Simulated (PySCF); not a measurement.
CH9FN2Si2. Atoms are numbered in the order given.

```xyz
15

C     -2.5967     0.5805    -0.6529
N     -1.9131    -0.4139     0.1531
Si    -0.2851    -0.3470     0.6867
F     -0.0042    -1.8493     1.2600
N      0.7150     0.0875    -0.6487
Si     2.1789     1.0434    -0.6926
H     -1.8537     1.2120    -1.1640
H     -3.2507     1.2528    -0.0648
H     -3.2190     0.1130    -1.4367
H     -2.5266    -1.0825     0.6092
H      0.0728     0.5642     1.8008
H      0.4527    -0.3649    -1.5244
H      3.3898     0.2210    -0.9897
H      2.0886     2.1010    -1.7433
H      2.3367     1.6802     0.6429
```

Geometry: B3LYP-D3(BJ)/def2-SVP. The structure was generated by enumeration; whether it is a known compound was not checked. One conformer was computed; it need not be the lowest.

Method: PBE/def2-TZVP (PySCF).

ESP charges are fitted to the potential on shells at 1.4 to 2.0 van der Waals radii. Atomic charges (e):

```tsv
atom	meta-Löwdin	IAO	Löwdin	ESP fit	Mulliken
C1	-0.24	-0.31	-0.37	-0.20	-0.28
N2	-0.57	-0.68	-0.09	-0.52	-0.37
Si3	1.14	1.33	-0.05	0.52	0.54
F4	-0.50	-0.53	0.00	-0.28	-0.30
N5	-0.78	-0.92	-0.19	-0.48	-0.44
Si6	0.55	0.70	0.16	0.30	0.21
H7	0.12	0.15	0.12	0.10	0.13
H8	0.10	0.13	0.11	0.10	0.12
H9	0.11	0.14	0.11	0.09	0.12
H10	0.24	0.27	0.17	0.33	0.21
H11	-0.14	-0.18	-0.04	-0.06	-0.07
H12	0.24	0.27	0.18	0.31	0.22
H13	-0.10	-0.13	-0.04	-0.07	-0.03
H14	-0.10	-0.13	-0.04	-0.08	-0.04
H15	-0.08	-0.11	-0.03	-0.05	-0.02
```

Computed Mayer and Wiberg (Löwdin basis) orders of the bonds:
```csv
bond,Mayer,Wiberg
C1–N2,0.98,1.42
N2–Si3,1.20,1.44
Si3–F4,1.14,1.68
Si3–N5,1.15,1.42
N5–Si6,1.12,1.43
C1–H7,0.96,0.91
C1–H8,0.96,0.93
C1–H9,0.96,0.93
N2–H10,0.91,0.89
Si3–H11,0.92,0.89
N5–H12,0.89,0.87
Si6–H13,0.93,0.96
Si6–H14,0.93,0.96
Si6–H15,0.95,0.95
```
